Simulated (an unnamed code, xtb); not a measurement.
Stretching the Ga1–H2 bond in GaH5O (SMILES O.[GaH3]) (multiplicity 1 held, fragments rigid). Energies count from the point at 1.574 Å.
Geometry at that point (charge 0, multiplicity 1):
| atom | x (Å) | y (Å) | z (Å) |
|---|---|---|---|
| Ga | -0.4504 | 0.2318 | -0.0715 |
| H | -0.6544 | 0.7089 | 1.4149 |
| H | 0.1412 | 1.2627 | -1.1159 |
| H | -1.2240 | -1.0251 | -0.6195 |
| O | 1.4673 | -0.8353 | 0.3011 |
| H | 2.1412 | -0.2330 | 0.6400 |
| H | 1.8183 | -1.2161 | -0.5134 |

U- levels take the lowest unrestricted solution at each point, which mixes spins at long bonds. Active spaces are followed from a long bond inwards. Curves can end on different states.

Correlated levels freeze the cores. Filled d and f shells under p-block atoms count as core.

Run with the unnamed code (Gaussian basis) for Hartree–Fock, density functionals and correlated methods; xtb for the GFN methods. Each number belongs to the level named beside it. The GFN methods have no spin term and hold the electronic entropy of 300 K.

Question: Estimate the energy at R = 5.038 Å that U-r2SCAN/cc-pVTZ returns for this input.

Answer: 84.2 kcal/mol

Question: Predict the energy at R = 5.038 Å from GFN2-xTB.

Answer: 97.0 kcal/mol

Question: Predict the energy at R = 5.038 Å from CASSCF(2,2)/cc-pVTZ.

Answer: 76.2 kcal/mol

Doubts at one or more of the structures used: a spin-contaminated determinant (U-r2SCAN/cc-pVTZ).

The unnamed code is an electronic-structure program.
